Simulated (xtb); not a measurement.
NO, charge +1, singlet, at a GFN2-xTB geometry (a state made from the parent by changing its charge).

The xtb input:
```
$ xtb mol.xyz --gfn 1 --chrg 1 --alpb methanol --json

# file mol.xyz
2

N     -0.00000000    -0.00000000    -0.56106207
O      0.00000000     0.00000000     0.49092931
```

Task: What does this run give for the HOMO-LUMO gap, partial charges in atom order, total energy?

Result: 
The HOMO-LUMO gap is 6.89 eV and the partial charges in atom order is N1 0.86, O2 0.14. The total energy is -7.2704 Eh.
